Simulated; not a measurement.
`OB(Cl)O[SiH3]` + CH₄ → `CB(Cl)O[SiH3]` + H₂O  (formal exchange of groups at a B–O bond)

Calculated with an electronic-structure code (gas phase, PBE0-D4/def2-TZVP geometries, no zero-point term in ΔE). CCSD(T)/CBS adds triple-zeta CCSD(T) − MP2 to the extrapolated MP2 energy (def2 sets, frozen cores). This one scheme is used for every species. DFT in def2-TZVPP. B3LYP here is the variant with VWN-RPA as its local correlation; programs differ in this. HSE06 is defined as in plane-wave codes. Each species was taken in one conformer, which may not be the lowest.

| level | ΔE (kJ/mol) |
| --- | --- |
| r2SCAN-D4 | 125.7 |
| HSE06-D4 | 119.3 |
| B2PLYP | 127.8 |
| PBE-QIDH | 122.4 |
| revPBE | 120.6 |
| B3LYP | 130.2 |
| SCS-MP2/def2-TZVPP | 124.3 |
| CCSD/def2-TZVPP | 123.8 |

(1) What does CCSD(T)/CBS give? (Estimate.)

Largest T1 diagnostic among the species: 0.012.

## Answers

(1) The calculation gave: +116.9 kJ/mol. The listed levels differ from it by 8.8, 2.4, 10.9, 5.5, 3.7, 13.3, 7.4, 6.9 kJ/mol.

Leaving LDA and LC-ωPBE aside and taking each functional with its dispersion term where it has one, the values, not all of them listed here, spread over 13.6 kJ/mol, from revPBE-D4 to BHLYP-D4. From BLYP to BHLYP (50 % exact exchange), in def2-TZVPP and without D4, ΔE moves by +3.6 kJ/mol.

CCSD(T)/CBS has its own doubt, a few kJ/mol and more with outer-core shells, so smaller differences from it don't rank the levels.

Wall times of runs on species here (3 to 11 atoms): revPBE-D4/def2-TZVPP single point (4 runs), 0.2 to 2.4 s each; PBE0-D4/def2-TZVP vibrational analysis (4 runs), 0.8 s to 2.5 min each. They ran on 2 to 4 threads of Intel Xeon Platinum 8375C (where recorded). Some hosts were shared, so the times are rough. The program was a development build.
